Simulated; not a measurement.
Family: Ge29H36 with surface Ge-H replaced by Ge-CH3. Isolated molecules, 0 K electronic values unless said otherwise. Each species was relaxed from one start; no search for lower structures was made at this level. All members: neutral, multiplicity 1. Level: PBE-D3(BJ)/def2-SVP.  Orbital energies are measured against the vacuum level.

```json
[
 {"species": "Ge29H36 nanodot", "k (number of CH3 groups)": "0", "LUMO (eV)": "-2.03"},
 {"species": "Ge29H35(CH3)1 nanodot, groups spread as far apart as possible", "k (number of CH3 groups)": "1", "LUMO (eV)": "withheld"},
 {"species": "Ge29H34(CH3)2 nanodot, groups spread as far apart as possible", "k (number of CH3 groups)": "2", "LUMO (eV)": "-1.96"},
 {"species": "Ge29H32(CH3)4 nanodot, groups spread as far apart as possible", "k (number of CH3 groups)": "4", "LUMO (eV)": "-1.89"},
 {"species": "Ge29H30(CH3)6 nanodot, groups spread as far apart as possible", "k (number of CH3 groups)": "6", "LUMO (eV)": "-1.84"},
 {"species": "Ge29H27(CH3)9 nanodot, groups spread as far apart as possible", "k (number of CH3 groups)": "9", "LUMO (eV)": "-1.78"}
]
```

Problem. Fit LUMO = a + b·x to the 5 complete rows by least squares, with x = k, the number of CH3 groups. Give a, b and the rms residual, and predict the withheld value.

Solution. Means of the 5 rows: x̄ = 4.2, ȳ = -1.9 eV. Σ(x − x̄)² = 48.8 and Σ(x − x̄)(y − ȳ) = 1.36, so b = 0.028 and a = ȳ − b·x̄ = -2.018 eV. The rms residual is 0.012 eV. At x = 1 the line gives -1.99 eV. The run for Ge29H35(CH3)1 nanodot, groups spread as far apart as possible gave -2.00 eV, so the line is off by 0.01 eV, within twice the rms residual.

Codes: unnamed code.
